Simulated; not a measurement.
Species: neutral zirconium. Configuration: [Kr] 4d2 5s2 (the NIST ground configuration). Method: Dirac Kohn-Sham, XLYP, spin-unpolarised, spherical densities, finite nucleus; open shells are shared between the two j in proportion to 2j + 1; Fermi nuclear charge, rms radius 4.2694 fm; computed with a radial shooting solver on a logarithmic mesh with Libxc functionals.

Radial electron density D(r) = 4 pi r^2 rho(r):

```
   r/bohr * D(r) (the largest magnitude, 61.3, reaches the edge; | marks zero)
 0.003638 |     *
 0.004236 |       *
 0.004931 |         *
  0.00574 |           *
 0.006683 |              *
  0.00778 |                  *
 0.009057 |                     *
  0.01054 |                          *
  0.01227 |                              *
   0.0144 |                                   *
  0.01677 |                                       *
  0.01952 |                                          *
  0.02273 |                                            *
  0.02646 |                                            *
   0.0308 |                                            *
  0.03586 |                                          *
  0.04174 |                                       *
   0.0486 |                                     *
  0.05657 |                                     *
  0.06586 |                                        *
  0.07667 |                                            *
  0.08926 |                                                 *
   0.1039 |                                                     *
    0.121 |                                                      *
   0.1408 |                                                  *
   0.1639 |                                            *
   0.1909 |                                     *
   0.2222 |                                 *
   0.2587 |                                 *
   0.3011 |                                     *
   0.3506 |                                        *
   0.4081 |                                       *
   0.4751 |                                 *
   0.5531 |                        *
   0.6439 |               *
   0.7496 |          *
   0.8727 |        *
    1.016 |       *
    1.183 |       *
    1.377 |      *
    1.603 |    *
    1.881 |  *
     2.19 | *
    2.549 |*
    2.968 |*
    3.455 |*
    4.022 |*
    4.682 *
    5.451 *
    6.346 *
    7.387 *
      8.6 *
    10.01 *
    11.66 *
```

D(r) has 3 maxima, at r = 0.0260, 0.115, 0.368 bohr, and minima at 0.0531, 0.235 bohr, inside which lie 2.07, 11.07 electrons.

Run time: the calculation behind this took 0.13 s (wall time) on one thread (processor not recorded).
